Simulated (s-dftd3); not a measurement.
C7H7, charge +1, singlet, geometry from GFN2-xTB (a state made from the parent by changing its charge); D3(zero) for pbe0 run with s-dftd3.

Here is a job for s-dftd3.
```
$ s-dftd3 mol.xyz --zero pbe0 --json dftd3.json --noedisp --grad

# file mol.xyz
14

C      2.30568446    -0.18865821     0.13656519
C      0.81824653    -0.06151433     0.05191609
C      0.21688631     1.18866724    -0.00318613
C     -1.18860959     1.34119294    -0.08926102
C     -1.73139022     0.13989875    -0.10564639
C     -1.38516625    -1.13397187    -0.06419041
C      0.02335585    -1.20311481     0.02106662
H      2.69063443    -0.63797570    -0.77785743
H      2.77990310     0.77774649     0.27219905
H      2.58491984    -0.83776798     0.96362105
H      0.79345558     2.10312363     0.01662329
H     -1.65430724     2.30984961    -0.13117355
H     -2.00156267    -2.01517283    -0.08769711
H      0.45291422    -2.19480151     0.06070089
```

What the program printed (banner, timings and long lists left out):

```
-----------------------------------
 s i m p l e   D F T - D 3  v1.4.0
-----------------------------------

Zero (Chai-Head-Gordon) damping: pbe0-D3(0)
--------------------
  s6         1.0000
  s8         0.9280
  s9         0.0000
 rs6         1.2870
 rs8         1.0000
 alp        14.0000
--------------------

Dispersion energy:      -4.2708926433529E-03 Eh

Gradient norm:           4.6036784512845E-04 Eh/a0
--------------------------------------------------
     #    Z           dE/dx      dE/dy      dE/dz
--------------------------------------------------
     1    6 C     5.444E-06 -7.766E-06  4.285E-07
     2    6 C     4.119E-05 -4.957E-06  1.460E-06
     3    6 C    -1.839E-04 -1.278E-04  1.281E-06
     4    6 C     5.883E-05 -8.386E-05  5.072E-06
     5    6 C     1.212E-04 -1.251E-05  8.140E-06
     6    6 C     6.862E-05  7.424E-05  3.339E-06
     7    6 C    -2.223E-04  1.828E-04 -2.251E-06
     8    1 H     1.288E-04  5.640E-06  2.823E-05
     9    1 H    -8.257E-05 -1.681E-05 -1.795E-05
    10    1 H     8.762E-05  2.314E-05 -2.682E-05
    11    1 H     2.827E-06  6.556E-06  2.987E-06
    12    1 H     1.685E-05 -3.121E-05  1.365E-06
    13    1 H     1.954E-05  2.831E-05  6.609E-07
    14    1 H    -6.208E-05 -3.573E-05 -5.942E-06
--------------------------------------------------

Virial:
--------------------------------------------------
      component           x          y          z
--------------------------------------------------
          x      -2.327E-04 -2.774E-05 -1.314E-04
          y      -2.774E-05 -1.212E-03  3.754E-05
          z      -1.314E-04  3.754E-05 -1.033E-04
--------------------------------------------------

[Info] JSON dump of results written to 'dftd3.json'
```
